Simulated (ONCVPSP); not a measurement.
# Pseudopotential generation for Ru (Z = 44): ONCV, PBEsol, fully relativistic.

The input file (ONCVPSP 4.0.1):

```
# ATOM AND REFERENCE CONFIGURATION
# atsym  z   nc   nv     iexc    psfile
  Ru 44.00    8    2  -116133      upf
#
#   n    l    f
    1    0    2.00
    2    0    2.00
    2    1    6.00
    3    0    2.00
    3    1    6.00
    3    2   10.00
    4    0    2.00
    4    1    6.00
    4    2    7.00
    5    0    1.00
#
# PSEUDOPOTENTIAL AND OPTIMIZATION
# lmax
    2
#
#   l,   rc,      ep,       ncon, nbas, qcut
    0    2.55    0.00    4    7    3.30
    1    2.10    0.03    4    7    4.30
    2    1.45    0.00    3    8    5.50
#
# LOCAL POTENTIAL
# lloc, lpopt,  rc(5),   dvloc0
    2    5    1.45    0.00
#
# VANDERBILT-KLEINMAN-BYLANDER PROJECTORs
# l, nproj, debl
    0    3    0.60
    1    1    3.30
    2    0    2.60
#
# MODEL CORE CHARGE
# icmod, fcfact, rcfact
    3    5.00    1.15
#
# LOG DERIVATIVE ANALYSIS
# epsh1, epsh2, depsh
   -2.00    5.00    0.02
#
# OUTPUT GRID
# rlmax, drl
    6.00    0.01
#
# TEST CONFIGURATIONS
# ncnf
    4
# nvcnf
#   n    l    f
    2
    4    2    7.00
    5    0    0.00
#
    2
    4    2    6.00
    5    0    0.00
#
    2
    4    2    5.00
    5    0    0.00
#
    3
    4    2    6.00
    5    0    1.00
    5    1    1.00
#
```

Command:

```bash
oncvpspr.x < Ru.dat > Ru.out
```

Output (shortened: citation, most of the input echo, consistency checks and plot data are left out):

```
ONCVPSP  (Optimized Norm-Conservinng Vanderbilt PSeudopotential)
relativistic version 4.0.1

#   n    l    f        energy (Ha)
    1    0    2.00    -8.0529018D+02
    2    0    2.00    -1.1576586D+02
    2    1    6.00    -1.0217985D+02    -1.0698679D+02
    3    0    2.00    -2.0377917D+01
    3    1    6.00    -1.6156883D+01    -1.6972666D+01
    3    2   10.00    -9.9654390D+00    -1.0124439D+01
    4    0    2.00    -2.8030460D+00
    4    1    6.00    -1.6644976D+00    -1.7893296D+00
    4    2    7.00    -1.8708089D-01    -1.9892573D-01
    5    0    1.00    -1.5688784D-01

Reference configufation results
  iterations    30
  all-electron total energy (Ha)   -4.52922019D+03

Begin loop to  construct optimized pseudo wave functions
and semi-local pseudopoentials for all angular momenta

   Wellstate for l =  0  n =  6 kap= -1
     eigenvalue =   0.4431
     asymptotic potential =   0.9431
     half-point radius =  5.7257

   Wellstate for l =  0  n =  7 kap= -1
     eigenvalue =   1.0431
     asymptotic potential =   1.5431
     half-point radius =  6.1681

Calculating optimized projector #   1

 for l=   0

    Fraction of norm inside rc  0.284560
    Optimizing pswf for qcut=   3.30 a_B^-1,  ecut=   5.43 Ha
    Residual kinetic energy error=  1.08D-05 Ha
 ERROR pspot:  first pseudo wave function has node,          program will stop
 ERROR pspot: try changing psp parameters for this l
```

The run stopped because the optimised pseudo-wave of the first projector has a node, so the radial equation cannot be inverted for a potential.

The run took about 0.44 s on one core of a shared server CPU.
